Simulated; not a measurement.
HBr$_{2}$Ga, singlet, at a GFN2-xTB geometry (such geometries of metal compounds can be far from the true shape).

Here is a job for the program.
Input:
```yaml
crystal:
  periodic: [false, false, false]
  atoms:
    - {symbol: Ga, position_ang: [-0.58329834, -0.34204739, -0.37987348]}
    - {symbol: H, position_ang: [-1.74419136, -1.02279753, -1.13590591]}
    - {symbol: Br, position_ang: [-0.18794933, 1.88862636, -0.64305092]}
    - {symbol: Br, position_ang: [0.75441904, -1.55644731, 1.01196474]}
basis:
  gaussian:
    orbitals: def2-SV_P_.json
hamiltonian:
  xc: r2scan
```
The basis file holds def2-SV(P) in the JSON format of the Basis Set Exchange.

What does this run give for the number of basis functions, total energy?


```yaml
number_of_basis_functions: 98
total_energy: -7072.982023 Ha
```
